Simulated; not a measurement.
Basis sets compared for Ta(NEt)(OSiH3)3 (C₂H₁₄NO₃Si₃Ta). The state is a singlet with charge 0. Geometry r2SCAN-D4/def2-SVP. The program on 2 threads of AMD EPYC 7R13 on a shared host and a share (18 GiB) of an NVIDIA H100 80GB HBM3; times are rough, and most runs start from earlier orbitals.

```xyz
24

Ta    0.009   -0.906    0.309
N     0.015    0.546   -0.724
C     0.016    1.750   -1.489
C    -0.047    2.997   -0.610
H     0.925    1.789   -2.120
H    -0.841    1.748   -2.190
H    -0.045    3.912   -1.224
H    -0.962    2.995    0.003
H     0.818    3.035    0.071
O    -0.454   -0.349    2.092
Si   -0.891    0.819    3.203
H    -0.810    0.237    4.573
H    -2.289    1.271    2.939
H     0.032    1.988    3.107
O     1.779   -1.665    0.269
Si    3.387   -1.706   -0.172
H     3.834   -3.127   -0.250
H     4.203   -0.985    0.851
H     3.573   -1.054   -1.503
O    -1.297   -2.132   -0.396
Si   -2.474   -2.667   -1.450
H    -3.707   -2.999   -0.680
H    -1.986   -3.889   -2.154
H    -2.788   -1.608   -2.455
```

In the def2 sets Ta takes a core potential; there is no spin–orbit coupling. Single mean-field runs in def2-TZVP are fitted with def2-universal-jkfit.

Binding counts from free atoms (Ta quartet, N quartet, C triplet, H doublet, O triplet, Si triplet) in the same basis, without a counterpoise term.

```
           level  functions  energy (Eh)  HOMO (eV)  LUMO (eV)  binding per atom (eV)  wall time
 PBE-D4/def2-SVP        240   -1289.4890      -5.73      -1.08                   4.05      3.8 s
PBE0-D4/def2-SVP        240   -1289.5450      -7.02      -0.26                   3.96      4.5 s
```

Task: Estimate the rows for PBE-D4/def2-TZVP (with forces), PBE0-D4/def2-TZVP.

Result: 
| level | functions | energy (Eh) | HOMO (eV) | LUMO (eV) | binding per atom (eV) | wall time |
| --- | --- | --- | --- | --- | --- | --- |
| PBE-D4/def2-TZVP (with forces) | 421 | -1290.2420 | -5.78 | -1.28 | 4.05 | 7 s |
| PBE0-D4/def2-TZVP | 421 | -1290.2942 | -7.03 | -0.49 | 3.97 | 5.5 s |
